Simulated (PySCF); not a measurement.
PySCF job for B(H)2(OH)(HNMe2) (C2H10BNO), SMILES BO.CNC (of its parts, which are bonded in the computed structure), neutral, multiplicity 1, PBE-D3(BJ)/def2-SVP. Geometry optimised at PBE-D3(BJ)/def2-SVP. The structure was generated by enumeration; whether it is a known compound was not checked.

```python
import numpy as np
from pyscf import gto, scf, dft, df
from pyscf.hessian import thermo

mol = gto.M(
    atom='''
    B    -0.52386208   -0.46415451   -1.01928308
    H     0.41110649   -1.21893010   -1.34060756
    H    -1.60077300   -1.04015848   -0.80461583
    O    -0.67685226    0.75008558   -1.77679952
    H     0.06877512    0.86144922   -2.38622859
    C     1.11265412    0.84736436    0.57704381
    N    -0.09999782    0.00973517    0.56171449
    C    -0.02569352   -1.14169241    1.47672325
    H     1.31370261    1.27194869    1.58218356
    H     1.97098035    0.22350596    0.26060640
    H     0.96769052    1.65549488   -0.16350970
    H    -0.90044856    0.60088163    0.83332986
    H     0.16915733   -0.82612327    2.52227528
    H     0.78905835   -1.80793538    1.13517329
    H    -0.97689975   -1.70222302    1.41760122
    ''',
    basis='def2-SVP',
    charge=0,
    spin=0,
    max_memory=1600,
    verbose=3,
)
mf = dft.RKS(mol, xc='pbe').density_fit(auxbasis='def2-universal-jkfit')
mf.disp = 'd3bj'
mf.grids.level = 3
mf.conv_tol = 1e-11
mf.max_cycle = 100
mf.kernel()

# [left out here: the lines that compute and print the analytic Hessian (its translational invariance restored by hand, since the grid's response is missing), thermochemistry and intensities]
```

Output:

```
converged SCF energy = -236.612667356218

WARN: DFTD3 does not support analytical Hessian, using finite difference


WARN: Mole.unit (angstrom) is changed to Bohr

Mode                                 0                   1                   2
Irrep
Freq [cm^-1]                      103.3225            210.0105            222.6452
Reduced mass [au]                   2.2560              1.4302              1.7029
Force const [Dyne/A]                0.0142              0.0372              0.0497
Char temp [K]                     148.6581            302.1583            320.3369
Normal mode                   x     y     z       x     y     z       x     y     z
       0   B                -0.12  0.02  0.04   -0.00 -0.02 -0.01    0.03 -0.02 -0.01
       1   H                -0.27 -0.18  0.09   -0.04 -0.03 -0.08    0.05  0.01 -0.03
       2   H                -0.23  0.23  0.08   -0.02 -0.01 -0.03    0.03 -0.07 -0.09
       3   O                 0.11 -0.00 -0.03    0.03  0.05  0.08    0.06  0.06  0.08
       4   H                 0.17 -0.17 -0.00   -0.07 -0.04 -0.07   -0.04 -0.03 -0.05
       5   C                -0.06  0.04 -0.02   -0.02 -0.02 -0.08   -0.06  0.00 -0.08
       6   N                -0.03  0.00  0.03   -0.00 -0.04 -0.03   -0.03 -0.05 -0.02
       7   C                 0.07 -0.04 -0.02   -0.00  0.02  0.05    0.01  0.00  0.03
       8   H                 0.00 -0.00 -0.01   -0.02  0.03 -0.10   -0.17  0.20 -0.15
       9   H                -0.06  0.08 -0.10   -0.01 -0.02 -0.05   -0.01 -0.02  0.10
      10   H                -0.13  0.06  0.02   -0.05 -0.06 -0.12   -0.06 -0.15 -0.25
      11   H                -0.03 -0.04  0.12   -0.01 -0.04 -0.07   -0.04 -0.05 -0.04
      12   H                 0.08 -0.08 -0.01   -0.44  0.12  0.09    0.33  0.04 -0.04
      13   H                 0.11  0.03 -0.08    0.29  0.21  0.37   -0.19 -0.16 -0.14
      14   H                 0.11 -0.10 -0.03    0.16 -0.22 -0.25   -0.10  0.15  0.33
Mode                                 3                   4                   5
Irrep
Freq [cm^-1]                      252.4126            303.9694            349.8655
Reduced mass [au]                   1.1563              2.2134              1.4270
Force const [Dyne/A]                0.0434              0.1205              0.1029
Char temp [K]                     363.1656            437.3443            503.3785
Normal mode                   x     y     z       x     y     z       x     y     z
       0   B                 0.04 -0.01 -0.01    0.06 -0.01  0.12   -0.04 -0.04 -0.04
       1   H                 0.11  0.06  0.03    0.10  0.03  0.14   -0.14 -0.11 -0.16
       2   H                 0.06 -0.07 -0.10    0.10 -0.10  0.10   -0.06  0.02  0.07
       3   O                 0.02  0.00  0.01    0.03 -0.03  0.08    0.01  0.02  0.03
       4   H                 0.14  0.16  0.19   -0.20 -0.26 -0.24   -0.28 -0.29 -0.38
       5   C                -0.03 -0.02 -0.06    0.01  0.04 -0.05    0.01  0.03  0.08
       6   N                -0.03 -0.01  0.01   -0.01  0.06  0.00    0.05 -0.04 -0.08
       7   C                -0.01  0.02  0.04   -0.06 -0.03 -0.11   -0.00  0.03  0.01
       8   H                 0.28 -0.37  0.03    0.10 -0.01 -0.05   -0.03 -0.20  0.19
       9   H                -0.14  0.07 -0.54   -0.03  0.04 -0.16    0.05  0.17 -0.06
      10   H                -0.23  0.23  0.26   -0.05  0.06 -0.01   -0.05  0.19  0.26
      11   H                -0.03 -0.00  0.00    0.01  0.07  0.03    0.02 -0.05 -0.13
      12   H                 0.07  0.06  0.02   -0.10 -0.16 -0.06    0.07  0.13 -0.03
      13   H                -0.05 -0.01  0.02   -0.08 -0.02 -0.17   -0.07 -0.07  0.06
      14   H                -0.03  0.04  0.13   -0.08  0.01 -0.23   -0.05  0.11  0.12
Mode                                 6                   7                   8
Irrep
Freq [cm^-1]                      384.7568            430.9900            591.5378
Reduced mass [au]                   1.6452              2.4968              4.1391
Force const [Dyne/A]                0.1435              0.2733              0.8533
Char temp [K]                     553.5793            620.0986            851.0912
Normal mode                   x     y     z       x     y     z       x     y     z
       0   B                -0.03 -0.06  0.00   -0.02 -0.05  0.03   -0.05 -0.11 -0.18
       1   H                -0.15 -0.17 -0.07   -0.02 -0.07  0.05    0.00 -0.06 -0.12
       2   H                -0.09  0.10  0.08   -0.03 -0.05 -0.02   -0.04 -0.12 -0.15
       3   O                -0.00 -0.03  0.06    0.01 -0.03  0.08    0.02 -0.01  0.06
       4   H                 0.25  0.26  0.42    0.11  0.08  0.21   -0.07  0.02 -0.05
       5   C                 0.02  0.09 -0.02   -0.01 -0.06  0.04    0.03  0.03  0.01
       6   N                 0.09 -0.02 -0.05   -0.07  0.04 -0.09   -0.01  0.08  0.10
       7   C                -0.06 -0.01 -0.03    0.05  0.09 -0.08   -0.00  0.01 -0.01
[...]
      11   H                 0.25  0.42 -0.18   -0.05 -0.04 -0.02    0.00 -0.00  0.00
      12   H                 0.16  0.16 -0.09    0.03  0.24 -0.06   -0.00  0.01  0.00
      13   H                -0.14 -0.24  0.11   -0.21 -0.20 -0.09    0.00  0.00 -0.01
      14   H                 0.11 -0.13 -0.25    0.15 -0.22 -0.19   -0.00  0.00 -0.00
Mode                                30                  31                  32
Irrep
Freq [cm^-1]                     2372.4887           2972.4713           2977.7796
Reduced mass [au]                   1.1188              1.0350              1.0367
Force const [Dyne/A]                3.7104              5.3880              5.4159
Char temp [K]                    3413.4830           4276.7243           4284.3618
Normal mode                   x     y     z       x     y     z       x     y     z
       0   B                 0.10  0.00 -0.02   -0.00 -0.00 -0.00    0.00  0.00  0.00
       1   H                -0.37  0.32  0.14   -0.00  0.00  0.00    0.00 -0.00 -0.00
       2   H                -0.69 -0.37  0.13    0.00  0.00  0.00   -0.00 -0.00 -0.00
       3   O                -0.00  0.00 -0.00   -0.00 -0.00 -0.00   -0.00  0.00 -0.00
       4   H                 0.01 -0.00  0.01   -0.00 -0.00  0.00    0.00  0.00 -0.00
       5   C                -0.00  0.00  0.00    0.04  0.03  0.02   -0.01 -0.01 -0.00
       6   N                 0.00  0.00  0.00    0.00  0.00  0.00   -0.00 -0.00 -0.00
       7   C                -0.00  0.00 -0.00   -0.00  0.01 -0.01   -0.01  0.02 -0.04
       8   H                -0.00 -0.00 -0.00   -0.12 -0.26 -0.63    0.03  0.07  0.16
       9   H                -0.00 -0.00 -0.00   -0.38  0.28  0.15    0.09 -0.07 -0.04
      10   H                 0.00 -0.00 -0.00    0.06 -0.31  0.29   -0.01  0.08 -0.07
      11   H                 0.01  0.00  0.00    0.00 -0.00 -0.00   -0.00  0.00  0.00
      12   H                -0.01 -0.00  0.00    0.03  0.06  0.17    0.12  0.21  0.67
      13   H                -0.00  0.00 -0.00    0.09 -0.07 -0.04    0.33 -0.27 -0.15
      14   H                 0.00 -0.00  0.01   -0.09 -0.05 -0.01   -0.37 -0.22 -0.03
Mode                                33                  34                  35
Irrep
Freq [cm^-1]                     3070.4606           3076.0155           3098.4519
Reduced mass [au]                   1.1045              1.1036              1.1050
Force const [Dyne/A]                6.1350              6.1525              6.2504
Char temp [K]                    4417.7092           4425.7014           4457.9825
Normal mode                   x     y     z       x     y     z       x     y     z
       0   B                -0.00 -0.00 -0.00    0.00  0.00  0.00    0.00  0.00  0.00
       1   H                 0.00 -0.00 -0.00    0.00  0.00  0.00    0.00 -0.00 -0.00
       2   H                 0.00 -0.00 -0.00   -0.00  0.00  0.00    0.00  0.00 -0.00
       3   O                 0.00  0.00  0.00    0.00  0.00  0.00   -0.00 -0.00 -0.00
       4   H                -0.00  0.00 -0.00   -0.00 -0.00 -0.00   -0.00 -0.00 -0.00
       5   C                -0.03  0.03  0.08   -0.01  0.01  0.01   -0.04  0.06 -0.04
       6   N                 0.00 -0.00  0.00   -0.00  0.00  0.00    0.00 -0.00 -0.00
       7   C                 0.00  0.01  0.01    0.00 -0.06 -0.06   -0.02 -0.00  0.00
       8   H                -0.11 -0.23 -0.56   -0.02 -0.04 -0.10    0.01  0.06  0.11
       9   H                 0.49 -0.36 -0.17    0.09 -0.07 -0.03    0.37 -0.27 -0.14
      10   H                -0.04  0.23 -0.19   -0.01  0.03 -0.03    0.09 -0.56  0.51
      11   H                -0.02  0.02  0.01    0.01 -0.01 -0.01   -0.01  0.01  0.01
      12   H                -0.02 -0.03 -0.10    0.11  0.18  0.56   -0.00  0.01  0.02
      13   H                 0.08 -0.06 -0.03   -0.46  0.36  0.18    0.11 -0.10 -0.05
      14   H                -0.07 -0.04 -0.00    0.32  0.18  0.01    0.17  0.10  0.01
Mode                                36                  37                  38
Irrep
Freq [cm^-1]                     3102.3013           3396.2634           3786.3179
Reduced mass [au]                   1.1053              1.0759              1.0663
Force const [Dyne/A]                6.2676              7.3115              9.0066
Char temp [K]                    4463.5208           4886.4669           5447.6684
Normal mode                   x     y     z       x     y     z       x     y     z
       0   B                -0.00 -0.00  0.00   -0.00  0.00  0.00    0.00 -0.00 -0.00
       1   H                 0.00 -0.00 -0.00    0.00 -0.00 -0.00   -0.00 -0.00  0.00
       2   H                 0.00  0.00  0.00    0.00 -0.00 -0.00   -0.01  0.00  0.00
       3   O                 0.00  0.00  0.00    0.00 -0.00 -0.00    0.05  0.01 -0.04
       4   H                -0.00  0.00  0.00   -0.00  0.00 -0.00   -0.74 -0.12  0.62
       5   C                 0.01 -0.02  0.01   -0.00  0.00  0.00   -0.00  0.00  0.00
       6   N                 0.00 -0.00 -0.00   -0.05  0.04  0.02    0.00 -0.00  0.00
       7   C                -0.09 -0.01  0.00   -0.00  0.00  0.00    0.00  0.00 -0.00
       8   H                -0.01 -0.02 -0.04    0.00 -0.00 -0.01    0.00 -0.00  0.00
       9   H                -0.09  0.07  0.04    0.02 -0.01 -0.01    0.00 -0.00  0.00
      10   H                -0.03  0.16 -0.15   -0.00 -0.00  0.00   -0.00 -0.00 -0.00
      11   H                -0.01  0.00  0.01    0.75 -0.55 -0.25    0.00  0.00  0.00
      12   H                 0.00  0.03  0.09    0.00 -0.00 -0.01   -0.00 -0.00  0.00
      13   H                 0.39 -0.32 -0.17    0.02 -0.01 -0.01   -0.00  0.00 -0.00
      14   H                 0.63  0.37  0.04    0.00  0.00 -0.00   -0.00 -0.00 -0.00
temperature 298.1500 [K]
pressure 101325.00 [Pa]
Rotational constants [GHz] 7.67946 3.37378 2.59821
Symmetry number 1
Zero-point energy (ZPE) 0.12892 [Eh]   338478.859 [J/mol]
                           tot       elec      trans        rot        vib
Entropy [J/mol/K]       334.888      0.000    162.579    108.663     63.647
Cv [J/mol/K]            107.213      0.000     12.472     12.472     82.269
Cp [J/mol/K]            115.527      0.000     20.786     12.472     82.269
Internal energy [J/mol]                      3718.434   3718.434 349799.757
Internal energy [Eh]   -236.47660  -236.61267
Enthalpy [J/mol]                             6197.391   3718.434 349799.757
Enthalpy [Eh]          -236.47566
Gibbs free energy [J/mol]                  -42275.404 -28679.350 330823.534
Gibbs free energy [Eh] -236.51369
mode   freq/cm-1   IR/(km/mol)
   1      103.32         5.727
   2      210.01         4.639
   3      222.65         8.413
   4      252.41         5.959
   5      303.97        17.987
   6      349.87        21.648
   7      384.76        19.668
   8      430.99         9.259
   9      591.54        95.594
  10      799.50        55.138
  11      897.68        23.782
  12      922.98        44.993
  13      994.45         1.497
  14     1012.04        42.887
  15     1037.31         4.070
  16     1062.85        32.213
  17     1104.96        85.751
  18     1126.50        63.849
  19     1154.70         5.550
  20     1194.80        18.289
  21     1209.36        86.363
  22     1230.76        30.271
  23     1356.09         3.488
  24     1380.17         1.597
  25     1387.79         7.131
  26     1416.16        10.682
  27     1421.63        14.447
  28     1424.94         9.255
  29     1437.28        21.594
  30     2315.24       162.908
  31     2372.49       273.428
  32     2972.47        25.825
  33     2977.78        32.767
  34     3070.46        12.631
  35     3076.02         5.637
  36     3098.45         2.126
  37     3102.30         2.850
  38     3396.26        15.822
  39     3786.32        31.983
max |gradient| / (hartree/bohr): 9.59020068706967e-05
APT charges: [ 0.8773 -0.2579 -0.2744 -0.7223  0.2368  0.173  -0.4659  0.1951 -0.0242
  0.0288  0.053   0.1283 -0.0223  0.0339  0.0407]
```

The run converged.

Cost: about 2.7 core-minutes (a rough figure).
